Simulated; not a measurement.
Reactions of `C[SiH](F)[SnH3]`.

Program: an electronic-structure code. Geometries: PBE0-D4/def2-TZVP. ΔE: electronic, gas phase. CCSD(T)/CBS is the MP2 limit (def2-TZVPP, def2-QZVPP) plus CCSD(T) − MP2 in def2-TZVPP, frozen cores. This one scheme is used for every species. Functionals use def2-TZVPP. B3LYP here is the variant with VWN-RPA as its local correlation; programs differ in this. Elements past krypton have def2 core potentials. For Br, Se, Sn outer-core shells are correlated without core-valence functions, which leaves a few kJ/mol of doubt a bond. Scalar relativity is left out up to krypton. One conformer a species, not always the lowest.

```json
{"reaction": "`C[SiH](F)[SnH3]` + `CNC` → `CN(C)C` + `F[SiH2][SnH3]`", "r2SCAN-D4 (eV)": "0.72", "B3LYP-D4 (eV)": "0.68", "MP2/CBS(def2) (eV)": "0.71"}
{"reaction": "`C[SiH](F)[SnH3]` + H₂Se → `C[SiH](F)[SeH]` + `[SnH4]`", "r2SCAN-D4 (eV)": "-0.57", "B3LYP-D4 (eV)": "-0.53", "MP2/CBS(def2) (eV)": "-0.58"}
{"reaction": "`C[SiH](F)[SnH3]` + H₂ → `F[SiH2][SnH3]` + CH₄", "r2SCAN-D4 (eV)": "-0.15", "B3LYP-D4 (eV)": "-0.20", "MP2/CBS(def2) (eV)": "-0.11"}
{"reaction": "`C[SiH](F)[SnH3]` + `OCO` → `OC[O][SnH3]` + `C[SiH2]F`", "r2SCAN-D4 (eV)": "0.13", "B3LYP-D4 (eV)": "0.11", "MP2/CBS(def2) (eV)": "0.06"}
{"reaction": "`C[SiH](F)[SnH3]` → `F[CH]([SiH3])[SnH3]`", "r2SCAN-D4 (eV)": "3.09", "B3LYP-D4 (eV)": "3.02", "MP2/CBS(def2) (eV)": "3.21"}
{"reaction": "`C[SiH](F)[SnH3]` + CH₃OH → `C[O][SnH3]` + `C[SiH2]F`", "r2SCAN-D4 (eV)": "0.05", "B3LYP-D4 (eV)": "0.03", "MP2/CBS(def2) (eV)": "-0.01"}
{"reaction": "`C[SiH](F)[SnH3]` + `C#CN` → `C#C[NH][SnH3]` + `C[SiH2]F`", "r2SCAN-D4 (eV)": "0.15", "B3LYP-D4 (eV)": "0.12", "MP2/CBS(def2) (eV)": "0.05"}
{"reaction": "`C[SiH](F)[SnH3]` + HBr → `C[SiH](F)Br` + `[SnH4]`", "r2SCAN-D4 (eV)": "-0.95", "B3LYP-D4 (eV)": "-0.89", "MP2/CBS(def2) (eV)": "-0.96"}
{"reaction": "`C[SiH](F)[SnH3]` + `[OH][AlH2]` → `C[SiH](F)[O][AlH2]` + `[SnH4]`", "r2SCAN-D4 (eV)": "-1.28", "B3LYP-D4 (eV)": "-1.29", "MP2/CBS(def2) (eV)": "-1.25"}
{"reaction": "`C[SiH](F)[SnH3]` + H₂ → `C[SiH2]F` + `[SnH4]`", "r2SCAN-D4 (eV)": "0.00", "B3LYP-D4 (eV)": "-0.03", "MP2/CBS(def2) (eV)": "0.07"}
```

Q: Give the CCSD(T)/CBS values in the same order. (Estimate.)

A: the program gave: 0.69, -0.53, -0.17, 0.09, 3.09, 0.02, 0.09, -0.90, -1.26, 0.01 eV.

Largest T1 diagnostic: 0.014, for `C#C[NH][SnH3]`.

Wall-clock times of runs on species here (2 to 13 atoms): PBE0-D4/def2-TZVPP single point (21 runs), 0.05 to 3.8 s each; r2SCAN-D4/def2-TZVPP single point (21 runs), 0.2 to 6.5 s each; MP2/def2-QZVPP single point (12 runs), 11 to 24 s each; PBE0-D4/def2-TZVP vibrational analysis (17 runs), 0.15 s to 6.5 min each. They ran on 2 to 4 threads of various AMD EPYC, Arm Neoverse and Intel Xeon processors (where recorded). Some hosts were shared, so the times are rough. The program was a development build.
